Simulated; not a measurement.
Isoelectronic series with 17 electrons, all held in the configuration [Ne] 3s2 3p5, which need not be the ground one along the series. All-electron calculation, scalar-relativistic Kohn-Sham, r2SCAN, spin-unpolarised, spherical densities, finite nucleus; meta-GGA in the generalised Kohn-Sham scheme; Fermi nuclear charge, rms radius of each element as measured or else 0.836 A^(1/3) + 0.57 fm. Program: a radial shooting solver on a logarithmic mesh with Libxc functionals. Total energies (hartree) and orbital eigenvalues (Ry):

| ion | E (hartree) | 3p | 3s | 2p | 2s |
|---|---|---|---|---|---|
| Cl | -461.58495 | -0.65542 | -1.58761 | -14.31150 | -18.95905 |
| Ti5+ | -846.74893 | -8.16331 | -10.07919 | -39.01394 | -46.00102 |
| Co10+ | -1355.11596 | -21.54502 | -24.51755 | -76.71636 | -86.37237 |
| Ge15+ | -1988.32379 | -40.64091 | -44.78539 | -127.2531 | -140.0625 |
| Rb20+ | -2748.69978 | -65.45540 | -70.94910 | -190.6888 | -207.3548 |
| Ag30+ | -4663.20864 | -132.4455 | -141.5055 | -356.8301 | -384.5241 |
| Te35+ | -5825.06148 | -174.7742 | -186.2736 | -459.9217 | -495.5862 |
| La40+ | -7129.6890 | -223.1209 | -237.6920 | -576.6751 | -622.6456 |
| Sm45+ | -8582.9172 | -277.6017 | -296.0656 | -707.3681 | -766.6570 |
| Ho50+ | -10191.6801 | -338.3483 | -361.7626 | -852.3120 | -928.7788 |
| Hf55+ | -11964.0868 | -405.5087 | -435.2228 | -1011.854 | -1110.403 |
| Ir60+ | -13909.8720 | -479.2477 | -516.9801 | -1186.376 | -1313.235 |
| Pb65+ | -16040.4638 | -559.7486 | -607.6758 | -1376.300 | -1539.339 |
| Fr70+ | -18369.4601 | -647.2141 | -708.0871 | -1582.088 | -1791.241 |
| U75+ | -20913.7180 | -741.8674 | -819.1833 | -1804.243 | -2072.137 |
| Bk80+ | -23694.9660 | -843.9527 | -942.2125 | -2043.309 | -2386.208 |
| No85+ | -26737.2253 | -953.7413 | -1078.634 | -2299.887 | -2738.378 |
| Bh90+ | -30073.3024 | -1071.528 | -1230.403 | -2574.619 | -3135.385 |

Estimate the row of Mo25+.

Answer. E (hartree) -3639.15288; 3p -96.03429; 3s -103.1334; 2p -267.1560; 2s -288.6649.

Cost: 19 timed runs behind this needed 0.04 to 2.7 s of wall time each (median 0.05 s), on one thread of Arm Neoverse V2. The hosts were shared with other jobs.
